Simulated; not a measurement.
`C[Si](C)(F)C#N` + `[SH][Al]([Cl])[Cl]` → `C[S][Al]([Cl])[Cl]` + `C[SiH](F)C#N`  (substitution at a C–Si bond)

Computed with an electronic-structure code on PBE0-D4/def2-TZVP structures; ΔE is electronic, products minus reactants. CCSD(T)/CBS adds triple-zeta CCSD(T) − MP2 to the extrapolated MP2 energy (def2 sets, frozen cores). DFT in def2-TZVPP. Each species was taken in one conformer, which may not be the lowest.

| species | ωB97M-V energy (Eh) |
| --- | --- |
| `C[Si](C)(F)C#N` | -562.12113 |
| `[SH][Al]([Cl])[Cl]` | -1561.78727 |
| `C[S][Al]([Cl])[Cl]` | -1601.08540 |
| `C[SiH](F)C#N` | -522.79311 |

Problem. Work out ΔE.

Solution. ΔE = (-1601.08540) + (-522.79311) − (-562.12113) − (-1561.78727) = 0.02989 Eh = +0.81 eV. CCSD(T)/CBS gives +0.78 eV.

Problem. What do rigid-rotor, harmonic-oscillator terms from PBE0-D4/def2-TZVP frequencies (298.15 K, 1 bar) make of the CCSD(T)/CBS value? (An estimate is asked.)

Solution. The program gave: ΔZPE = +0.04 eV, ΔH = +0.81 eV, ΔS = 18 J/(mol·K), ΔG = +0.76 eV. Modes under 50 cm⁻¹ make the entropy rough.

Largest T1 diagnostic among the species: 0.012.

In def2-TZVPP, CCSD(T) changes the Hartree–Fock value by +0.04 eV (the triples alone add −0.01 eV) and MP2 changes it by +0.04 eV. From BLYP to BHLYP (50 % exact exchange), in def2-TZVPP and without D4, ΔE moves by +0.05 eV.

Wall-clock times of runs on species here (5 to 12 atoms): PBE0-D4/def2-TZVPP single point (4 runs), 1.6 to 17 s each; PBE0-D4/def2-TZVP vibrational analysis (4 runs), 32 s to 4.3 min each. They ran on 2 to 4 threads of various AMD EPYC and Arm Neoverse processors (where recorded). Some hosts were shared, and the program was a development build.
